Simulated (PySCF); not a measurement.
C₃H₈Be. Atoms are numbered in the order given.

```xyz
12

Be    -0.3060     0.2686     0.6644
C     -0.9876     1.5451     1.5216
H     -1.4626     1.2156     2.4727
H     -1.7799     2.0687     0.9411
H     -0.2376     2.3197     1.7978
C      0.3780    -1.0193    -0.1905
C      0.7890    -0.7549    -1.6546
H     -0.3350    -1.8785    -0.1554
H      1.2641    -1.3859     0.3825
H      1.5440     0.0556    -1.7336
H     -0.0756    -0.4442    -2.2784
H      1.2299    -1.6504    -2.1436
```
Charge 0, spin multiplicity 1.

The structure is a stationary point at PBE-D3(BJ)/def2-SVP. The structure was generated by enumeration; whether it is a known compound was not checked. The values are those of a single conformer.

The numbers are results of PBE/def2-TZVP (PySCF), not measurements.

ESP charges are fitted to the potential on shells at 1.4 to 2.0 van der Waals radii. Atomic charges (e):

```csv
atom,Mulliken,Löwdin,meta-Löwdin,ESP fit,IAO
Be1,0.16,0.19,1.19,0.45,___
C2,-0.44,-0.50,-0.96,-0.73,___
H3,0.12,0.14,0.12,0.14,0.15
H4,0.12,0.14,0.12,0.15,0.15
H5,0.12,0.14,0.12,0.15,0.15
C6,-0.22,-0.42,-0.79,-0.11,-0.92
C7,-0.38,-0.35,-0.33,-0.13,-0.41
H8,0.10,0.15,0.11,-0.01,___
H9,0.10,0.15,0.11,-0.01,___
H10,0.11,0.12,0.11,0.02,0.13
H11,0.11,0.12,0.11,0.02,0.13
H12,0.11,0.12,0.10,0.03,0.13
```

Q: Complete the blanks. (Estimate from the structure and the level; the computed values follow.)

A: 
- Be1, IAO: 1.35
- C2, IAO: -1.12
- H8, IAO: 0.13
- H9, IAO: 0.13
